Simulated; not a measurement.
A set of 12 reactions (hydrolysis), with CCSD(T)/CBS values in kJ/mol:

| reaction | ΔE |
| --- | --- |
| `C[Se][InH][Cl]` + H₂O → `[OH][InH][Cl]` + `C[SeH]` | 83.2 |
| `N[Si@H](F)N[Si@@H](N)Cl` + H₂O → `N[Si@H](O)N[Si@@H](N)F` + HCl | -6.6 |
| `CB(C)CS` + H₂O → `CB(C)CO` + H₂S | 61.3 |
| `OCOB[SeH]` + H₂O → `OBOCO` + H₂Se | -65.9 |
| `[SH][SnH2][Cl]` + H₂O → `[OH][SnH2][Cl]` + H₂S | 41.7 |
| `[CH3][GeH]([F])[Cl]` + H₂O → `[CH3][GeH]([OH])[F]` + HCl | 37.6 |
| `C=CB(C)[SiH3]` + H₂O → `CB(O)[SiH3]` + `C=C` | -115.9 |
| `S=COC=S` + H₂O → `OC=S` + `OC=S` | -10.5 |
| `[F][Sn][Br]` + H₂O → `[OH][Sn][Br]` + H–F | 38.6 |
| `[NH2][W]([NH2])(=[O])=[S]` + H₂O → `[NH2][W](=[O])([OH])=[S]` + NH₃ | -22.2 |
| `[CH3][Ge]([OH])([F])[Cl]` + H₂O → `[CH3][Ge]([OH])([OH])[F]` + HCl | 34.8 |
| `FCO[SiH2]Br` + H₂O → `O[SiH2]OCF` + HBr | -0.9 |

Calculated with an electronic-structure code (gas phase, PBE0-D4/def2-TZVP geometries, no zero-point term in ΔE). CCSD(T)/CBS adds triple-zeta CCSD(T) − MP2 to the extrapolated MP2 energy (def2 sets, frozen cores). This one scheme is used for every species. DFT in def2-TZVPP. def2 core potentials past Kr. For Br, Ge, In, Se, Sn, W outer-core shells are correlated without core-valence functions, which leaves a few kJ/mol of doubt a bond. Scalar relativity is left out up to krypton. One conformer a species, not always the lowest. Close contacts that the SMILES don't draw, and that count in the energies: S···B 2.35 Å in `CB(C)CS`.

**Question.** Give the mean, mean absolute and largest difference (level minus CCSD(T)/CBS, kJ/mol) for: PBE-D4, ωB97X-V, ωB97M-V, B2PLYP, PBE, r2SCAN, MP2/def2-TZVPP, SCS-MP2/def2-TZVPP, CCSD/def2-TZVPP, CCSD(T)/def2-TZVPP, HF/def2-QZVPP, MP2/def2-QZVPP, SCS-MP2/def2-QZVPP, CCSD/CBS(def2). (Estimate.)

**Answer.** The program gave:
```tsv
level	mean	mean absolute	largest
PBE-D4	-0.7	3.5	-11.0
ωB97X-V	-6.1	7.3	-15.1
ωB97M-V	-4.5	5.6	-11.8
B2PLYP	-6.6	7.2	-12.1
PBE	-3.6	5.3	-14.2
r2SCAN	-4.8	6.0	-12.4
MP2/def2-TZVPP	-0.2	2.4	9.0
SCS-MP2/def2-TZVPP	-4.1	4.4	-7.9
CCSD/def2-TZVPP	-5.6	5.6	-10.0
CCSD(T)/def2-TZVPP	-4.4	4.4	-7.7
HF/def2-QZVPP	-10.2	12.5	-34.4
MP2/def2-QZVPP	2.3	3.0	11.2
SCS-MP2/def2-QZVPP	-1.8	2.3	-4.9
CCSD/CBS(def2)	-1.2	1.7	-6.0
```

The largest T1 diagnostic in the set is 0.022, for `[NH2][W](=[O])([OH])=[S]` (customary mark 0.02).

CCSD(T)/CBS is a level of theory with its own doubt, and the functionals carry their triple-zeta basis error, so these figures describe this set and don't rank the functionals.

Wall-clock times of runs on species here (2 to 15 atoms): PBE-D4/def2-TZVPP single point (33 runs), 0.2 to 12 s each on 2 to 4 threads, plus one NVIDIA H100 GPU for 2 of the runs; wB97X-V/def2-TZVPP single point (33 runs), 0.4 to 15 s each on 2 to 4 threads, plus one NVIDIA H100 GPU for 2 of the runs; MP2/def2-QZVPP single point (24 runs), 4.6 to 49 s each on 2 to 4 threads, plus one NVIDIA H100 GPU for 3 of the runs; PBE0-D4/def2-TZVP vibrational analysis (24 runs), 0.8 s to 3.1 min each on 2 to 4 threads, plus one NVIDIA H100 GPU for one of the runs. They ran on various AMD EPYC, Arm Neoverse and Intel Xeon processors (where recorded). Some hosts and some GPUs were shared, and the program was a development build.
